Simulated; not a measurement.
## Reading a saddle point

A first-order saddle point of CH8GeO, closed shell, PBE0-D4/def2-TZVP, with one imaginary mode of 1312i cm⁻¹:

```
11
angstrom
Ge -0.7340 0.8632 0.1950
O 0.7232 0.1730 1.4399
H -0.8754 1.2413 -1.3000
H -1.9690 0.1514 0.7488
H -0.5652 2.2485 0.8849
H 0.7352 -0.4731 0.4789
C 0.2865 -1.0335 -0.7887
H 1.4749 0.7672 1.5487
H -0.7038 -1.3692 -1.1015
H 0.8132 -0.6324 -1.6552
H 0.8143 -1.9365 -0.4506
```

Program: an electronic-structure code. Basis: def2-TZVPP and def2-QZVPP. Cores are frozen in the correlated methods. Filled d shells of the heavier atoms are correlated. The def2 sets are not built for correlating such inner shells, so the correlated values are less sure here. Extrapolation: Hartree–Fock as exp(−7.88 √X), correlation as X^−2.97.

**Question.** Which contacts change along the imaginary mode, and what lies on either side? (Judge from chemistry; the calculation decides.)

**Answer.** By the calculation: The step is GeH₄O ([OH][GeH3]) + CH₄ → CH₆Ge ([CH3][GeH3]) + H₂O, with the molecules in contact on both sides. Shortening one way: Ge1–C7, O2–H6; lengthening the same way: Ge1–O2, H6–C7.
| pair | one side (Å) | saddle (Å) | other side (Å) |
| --- | --- | --- | --- |
| Ge1–C7 | 3.87 | 2.37 | 1.95 |
| O2–H6 | 2.68 | 1.16 | 0.96 |
| Ge1–O2 | 1.78 | 2.04 | 3.64 |
| H6–C7 | 1.09 | 1.46 | 3.94 |

**Question.** Which side is lower, and how far does the saddle lie above each? (An estimate is asked for; the value comes from the calculation.)

**Answer.** The calculation gives: The side with Ge1–O2, H6–C7 short is lower by 30.8 kJ/mol; the saddle lies 269.3 kJ/mol above it and 238.5 kJ/mol above the other (CCSD(T) at an estimated basis limit (MP2 extrapolated from triple and quadruple zeta, plus CCSD(T) − MP2 in triple zeta); electronic energies).

No T1 diagnostic of these runs exceeds 0.013.

Labels in which every atom is bracketed show which atoms are joined, not bond orders.

For scale, one of the runs: CCSD(T)/def2-TZVPP, 222 basis functions, launched by `dft run in.yaml --threads 4 --pin off --events-out ev --progress --plain --max-ram 9574MiB`. The run took 70 s on 4 CPU threads of an Arm Neoverse V2 (shared host), with 3.6 GiB of host memory at its peak.
